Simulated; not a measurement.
Initial-state core-level shifts of the nobelium ion No+ when its valence configuration changes from [Rn] 5f14 7s1. All-electron calculation, Dirac Kohn-Sham, PBE, spin-unpolarised, spherical densities, finite nucleus; open shells fill j = l - 1/2 first; Fermi nuclear charge, rms radius 5.9 fm (estimated from 0.836 A^(1/3) + 0.57 fm). Program: a radial shooting solver on a logarithmic mesh with Libxc functionals. Shifts are changes of the shell-averaged eigenvalues in eV (positive: less bound); the change of the density at the nucleus, which sets a Mossbauer isomer shift, is in e/bohr^3, on a base of 1.449e+07.

| valence | 3s | 3d | 4d | 5p | density at nucleus |
|---|---|---|---|---|---|
| 5f14 6d1 | +0.924 | +0.929 | +0.929 | +0.950 | -383 |
| 5f14 7s0.5 7p0.5 | -0.617 | -0.617 | -0.619 | -0.622 | -169 |
| 5f13 6d1 7s1 | -5.931 | -5.921 | -5.919 | -5.782 | +258 |
| 5f14 7p1 | -1.222 | -1.222 | -1.226 | -1.231 | -345 |
| 5f13 7s2 | -7.360 | -7.355 | -7.349 | -7.231 | +744 |
| 5f13 7s1 7p1 | -8.538 | -8.533 | -8.530 | -8.414 | +358 |
| 5f14 6d0.5 7p0.5 | -0.104 | -0.102 | -0.104 | -0.095 | -367 |
| 5f14 6d0.5 7s0.5 | +0.495 | +0.497 | +0.497 | +0.508 | -197 |
| 5f13.5 7s1.5 | -3.564 | -3.562 | -3.563 | -3.516 | +348 |

Run times: 10 timed runs behind this needed 0.22 to 0.25 s of wall time each (median 0.24 s), on one thread (processor not recorded).
